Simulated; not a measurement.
Effect of the nuclear size on neutral darmstadtium, [Rn] 5f14 6d9 7s1. Method: Dirac Kohn-Sham, relativistic LDA (MacDonald-Vosko exchange, VWN5 correlation), spin-unpolarised, spherical densities, finite nucleus; open shells fill j = l - 1/2 first; Fermi nuclear charge, rms radius 6.05 fm; computed with a radial shooting solver on a logarithmic mesh with Libxc functionals. The rms radius is varied about that value; shifts are against it.

rms radius (fm) = 5.0233: total energy shift (eV) -688; density at nucleus (e/bohr^3) 3.361e+07; 1s1/2 shift (meV) -246000; 2s1/2 shift (meV) -51100; 6s1/2 shift (meV) -246; 6p1/2 shift (meV) -31.7; 7s1/2 shift (meV) -25.2; 6d5/2 shift (meV) 4.71; 7p1/2 (empty) shift (meV) -0.710
rms radius (fm) = 5.447: total energy shift (eV) -407; density at nucleus (e/bohr^3) 3.129e+07; 1s1/2 shift (meV) -145000; 2s1/2 shift (meV) -30200; 6s1/2 shift (meV) -146; 6p1/2 shift (meV) -18.8; 7s1/2 shift (meV) -14.9; 6d5/2 shift (meV) 2.78; 7p1/2 (empty) shift (meV) -0.421
rms radius (fm) = 6.0522: total energy shift (eV) 0; density at nucleus (e/bohr^3) 2.852e+07; 1s1/2 shift (meV) 0.000; 2s1/2 shift (meV) 0.000; 6s1/2 shift (meV) 0.000; 6p1/2 shift (meV) 0.000; 7s1/2 shift (meV) 0.000; 6d5/2 shift (meV) 0.000; 7p1/2 (empty) shift (meV) 0.000
rms radius (fm) = 6.5424: total energy shift (eV) 333; density at nucleus (e/bohr^3) 2.662e+07; 1s1/2 shift (meV) 119000; 2s1/2 shift (meV) 24700; 6s1/2 shift (meV) 119; 6p1/2 shift (meV) 15.5; 7s1/2 shift (meV) 12.1; 6d5/2 shift (meV) -2.28; 7p1/2 (empty) shift (meV) 0.349
rms radius (fm) = 6.6937: total energy shift (eV) 436; density at nucleus (e/bohr^3) 2.609e+07; 1s1/2 shift (meV) 156000; 2s1/2 shift (meV) 32300; 6s1/2 shift (meV) 156; 6p1/2 shift (meV) 20.3; 7s1/2 shift (meV) 15.9; 6d5/2 shift (meV) -2.99; 7p1/2 (empty) shift (meV) 0.458

Slopes of the eigenvalues against <r^2> in GHz/fm^2, as finite differences over the two radii next to the reference (eigenvalue slopes, not the field-shift constants of lines): 1s1/2 4870000, 2s1/2 1010000, 6s1/2 4870, 6p1/2 631, 7s1/2 497, 6d5/2 -93.2, 7p1/2 (empty) 14.2.

Run times: 5 timed runs behind this took 0.25 to 0.3 s of wall time each (median 0.26 s), on one thread (processor not recorded).
